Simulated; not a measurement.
Species: Si30H36 rod of 6 cages, charge 0, multiplicity 1, gas phase. Level: PBE-D3(BJ)/def2-SVP.  1 Ha = 27.2114 eV.

```
state (all at the geometry of the parent)  total energy (Ha)
-----------------------------------------  -----------------
parent, N electrons                              -8699.84424
N − 1 electrons                                  -8699.58688
N + 1 electrons                                  -8699.89014
```

The Kohn–Sham HOMO–LUMO gap of the parent is 3.26 eV, and the atom farthest from the centroid lies 8.5 Å from it.

Work out the vertical ionisation energy, the vertical electron affinity and the fundamental gap. Read what the fundamental gap exceeds the Kohn–Sham gap by as a charging energy e²/C, and give C and the radius of a conducting sphere of that capacitance.

IE = E(N − 1) − E(N) = 0.25736 Ha = 7.00 eV. EA = E(N) − E(N + 1) = 0.04590 Ha = 1.25 eV. Both are measured against an electron at rest far away. Fundamental gap IE − EA = 5.75 eV. The basis has no diffuse functions, which puts the anion too high, so the affinity is too small and the gap too large. Charging energy U = 5.75 − 3.26 = 2.49 eV. C = e²/U = 0.1602 aF·eV / 2.49 eV = 0.064 aF. A sphere has C = 4πε₀R, so R = 14.40 eV·Å / U = 5.8 Å, against 8.5 Å to the farthest nucleus. The reading is a model: it holds as far as a semilocal functional adds the electron as a classical charge, and a dielectric around the species lowers U.
